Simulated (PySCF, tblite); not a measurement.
Isomers of C6H18N2Si, one GFN2-xTB conformer each. Single-point energies are computed at PBE0/pcSseg-1 (PySCF, gas phase, no added dispersion term), electronic only.

Problem. Rank them by PBE0/pcSseg-1 energy, lowest first (kcal/mol).
A. `[CH3:1][CH2:2][CH2:3][N:4]([NH:5][CH3:6])[SiH:7]([CH3:8])[CH3:9]` with C1–C2–C3–N4 -65°, C2–C3–N4–N5 -73°, C3–N4–N5–C6 118°, C3–N4–Si7–C8 17°
B. `[CH3:1][N:2]([SiH3:3])[N:4]([CH3:5])[C:6]([CH3:7])([CH3:8])[CH3:9]` with C1–N2–N4–C5 58°
C. `[CH3:1][CH2:2][N:3]([CH2:4][CH:5]([CH3:6])[CH3:7])[NH:8][SiH3:9]` with C1–C2–N3–C4 171°, C2–N3–C4–C5 -168°, N3–C4–C5–C6 60°, C2–N3–N8–Si9 124°

Solution. A (0.0), C (13.0), B (24.3).

As drawn, the lowest has an N–H bond and an Si–C bond, which the highest lacks. GFN2-xTB itself gives, in the same order: 16.3, 0.0, 0.1. GFN2-xTB puts CCN(CC(C)C)N[SiH3] lowest instead; measured from each level's own lowest isomer, the values differ by up to 24.2 kcal/mol (CN([SiH3])N(C)C(C)(C)C: 0.1 against 24.3).

Problem. Which frontier levels, dipoles and rotational constants go with these structures?

Solution. 
| SMILES | HOMO (eV, PBE0/pcSseg-1) | LUMO (eV) | dipole (D) | A, B, C (MHz) |
| --- | --- | --- | --- | --- |
| CCCN(NC)[SiH](C)C | -6.20 | 1.36 | 0.49 | 1399, 1069, 873.4 |
| CCN(CC(C)C)N[SiH3] | -6.59 | 0.78 | 1.35 | 1619, 896.1, 685.0 |
| CN([SiH3])N(C)C(C)(C)C | -6.03 | 0.79 | 1.32 | 1950, 954.9, 917.2 |

Problem. What happens when harmonic zero-point energies from GFN2-xTB frequencies are added?

Solution. 
```csv
SMILES,ZPE (kcal/mol),electronic (kcal/mol),with ZPE (kcal/mol)
CCCN(NC)[SiH](C)C,147.6,0.0,0.0
CCN(CC(C)C)N[SiH3],145.4,13.0,10.7
CN([SiH3])N(C)C(C)(C)C,144.8,24.3,21.5
```

The zero-point energies span 2.8 kcal/mol. The order is unchanged.

Wall-clock times with 27 atoms in the input, where recorded: PBE0/pcSseg-1 NMR shielding in PySCF (3 runs), 56 s to 1.9 min each. They ran on one thread of Arm Neoverse V1 (where recorded). The times give a sense of scale. Some hosts were shared with other jobs.
